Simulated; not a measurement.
`CO[SiH](F)[Se]C` → `CO[Si]F` + `C[SeH]`  (silylene formation by 1,1-elimination)

Gas-phase electronic energies from the program, PBE0-D4/def2-TZVP geometries. CCSD(T)/CBS is the MP2 limit (def2-TZVPP, def2-QZVPP) plus CCSD(T) − MP2 in def2-TZVPP, frozen cores. Functionals use def2-TZVPP. For Se outer-core shells are correlated without core-valence functions, which leaves a few kJ/mol of doubt a bond. Scalar relativity is left out up to krypton. Each species was taken in one conformer, which may not be the lowest.

```
             level  ΔE (eV)
            B2PLYP     1.89
    MP2/def2-TZVPP     2.16
CCSD(T)/def2-TZVPP     1.97
    MP2/def2-QZVPP     2.21
```

Q: What does CCSD(T)/CBS give? (An estimate is asked.)

A: Computed: +2.07 eV. The listed levels differ from it by -0.18, 0.09, -0.10, 0.14 eV.

Largest T1 diagnostic among the species: 0.014.

From PBE to PBE0 (25 % exact exchange), in def2-TZVPP and without D4, ΔE moves by +0.19 eV. The D4 term adds +0.20 eV with B3LYP and +0.11 eV with PBE0; it sums over pairs of atoms, weighted by their polarisabilities, and B3LYP, whose exchange is more repulsive, gets the larger term.

B3LYP here is the variant with VWN-RPA as its local correlation; programs differ in this.

CCSD(T)/CBS has its own doubt, a few kJ/mol and more with outer-core shells, so smaller differences from it don't rank the levels.

Wall-clock times of runs on species here (6 to 13 atoms): PBE0-D4/def2-TZVPP single point (3 runs), 1.2 to 2.4 s each on 2 threads, plus one NVIDIA H100 GPU for one of the runs; PBE0-D4/def2-TZVP vibrational analysis (2 runs), 43 to 46 s each on 2 threads. The processor was AMD EPYC 7R13 (where recorded). Some hosts and some GPUs were shared, and the program was a development build.
